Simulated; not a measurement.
Computed with an electronic-structure code on PBE0-D4/def2-TZVP structures; ΔE is electronic, products minus reactants. CBS: MP2 limit from def2 TZ/QZ plus the TZ coupled-cluster correction, frozen cores. DFT in def2-TZVPP. B3LYP here is the variant with VWN-RPA as its local correlation; programs differ in this. One conformer a species, not always the lowest.

Consider the ligand exchange at a B–C bond: `BCC(=N)N` + `C[SiH2]N[SiH3]` → `BN([SiH3])[SiH2]C` + `CC(=N)N`.

`BCC(=N)N`:

```xyz
12

B     1.559    0.731   -0.541
C     0.668    0.270    0.642
C    -0.568   -0.529    0.348
N    -0.712   -1.663    0.906
N    -1.472    0.093   -0.485
H     2.685    1.077   -0.338
H     1.128    0.822   -1.657
H     0.365    1.246    1.072
H     1.231   -0.228    1.433
H    -1.581   -2.114    0.622
H    -2.198   -0.485   -0.877
H    -1.106    0.779   -1.124
```

`C[SiH2]N[SiH3]`:

Z-matrix (Å, degrees):
```
C
Si 1 1.865
H 1 1.094 2 110.6
H 1 1.093 2 110.9 3 120.2
H 1 1.093 2 111.0 3 -119.6
N 2 1.730 1 112.8 3 179.6
H 2 1.491 1 108.4 3 57.3
H 2 1.487 1 110.4 3 -61.8
Si 6 1.724 2 128.4 1 114.8
H 6 1.011 2 115.9 1 -70.0
H 9 1.489 6 109.9 2 -142.1
H 9 1.491 6 113.5 2 97.9
H 9 1.485 6 108.1 2 -22.2
```

`BN([SiH3])[SiH2]C`:

Z-matrix (Å, degrees):
```
Si
N 1 1.749
H 1 1.487 2 109.5
H 1 1.486 2 110.4 3 118.7
H 1 1.482 2 108.9 3 -120.4
Si 2 1.761 1 119.8 3 -53.0
B 2 1.407 1 122.2 3 126.5
C 6 1.860 2 111.3 1 109.1
H 6 1.490 2 106.2 1 -11.0
H 6 1.485 2 109.1 1 -128.2
H 7 1.203 2 119.2 1 179.6
H 7 1.199 2 120.6 1 -0.5
H 8 1.093 6 110.8 2 -59.2
H 8 1.092 6 110.5 2 60.9
H 8 1.093 6 110.6 2 -179.3
```

`CC(=N)N`:

```xyz
10

C     0.480   -0.100   -1.151
C    -0.095   -0.293    0.219
N    -0.420   -1.460    0.608
N    -0.166    0.861    0.967
H     0.545   -1.063   -1.650
H    -0.150    0.570   -1.745
H     1.476    0.347   -1.091
H    -0.791   -1.448    1.558
H    -0.727    0.843    1.803
H    -0.152    1.742    0.484
```

Problem. Is it downhill or uphill in electronic energy at CCSD(T)/CBS, and by how much? (Estimate.)

Solution. Computed: Downhill: ΔE = -126.2 kJ/mol.

Problem. What do these levels give: PBE-D4, B3LYP-D4, ωB97X-V, B2PLYP, PBE, PBE0, HF/def2-TZVPP, CCSD(T)/def2-TZVPP, HF/def2-QZVPP, SCS-MP2/def2-QZVPP, MP2/CBS(def2), CCSD/CBS(def2)? (An estimate is asked.)

Solution. Computed: PBE-D4 -125.0, B3LYP-D4 -127.4, ωB97X-V -122.6, B2PLYP -125.9, PBE -122.1, PBE0 -121.0, HF/def2-TZVPP -118.7, CCSD(T)/def2-TZVPP -128.1, HF/def2-QZVPP -118.9, SCS-MP2/def2-QZVPP -127.2, MP2/CBS(def2) -127.6, CCSD/CBS(def2) -123.8 kJ/mol.

Largest T1 diagnostic among the species: 0.013.

The D4 term adds −4.7 kJ/mol with B3LYP and −2.5 kJ/mol with PBE0; it sums over pairs of atoms, weighted by their polarisabilities, and B3LYP, whose exchange is more repulsive, gets the larger term. In def2-TZVPP, CCSD(T) changes the Hartree–Fock value by −9.4 kJ/mol (the triples alone add −2.4 kJ/mol) and MP2 changes it by −10.8 kJ/mol.

Wall-clock times of runs on species here (10 to 15 atoms): PBE-D4/def2-TZVPP single point (4 runs), 1.8 to 3.4 s each on 2 to 4 threads, plus one NVIDIA H100 GPU for one of the runs; PBE0-D4/def2-TZVPP single point (4 runs), 2 to 3 s each on 2 to 4 threads, plus one NVIDIA H100 GPU for one of the runs; wB97X-V/def2-TZVPP single point (4 runs), 4.1 to 8.5 s each on 2 to 4 threads, plus one NVIDIA H100 GPU for one of the runs; MP2/def2-QZVPP single point (4 runs), 3.6 to 25 s each on 2 to 4 threads, plus one NVIDIA H100 GPU for one of the runs; CCSD(T)/def2-TZVPP single point (4 runs), 5.5 s to 2.2 min each on 2 to 4 threads, plus one NVIDIA H100 GPU for one of the runs; PBE0-D4/def2-TZVP vibrational analysis (3 runs), 90 s to 2.1 min each on 2 to 4 threads, plus one NVIDIA H100 GPU for one of the runs. They ran on various AMD EPYC, Arm Neoverse and Intel Xeon processors. The hosts and some GPUs were shared with other jobs. The program was a development build.
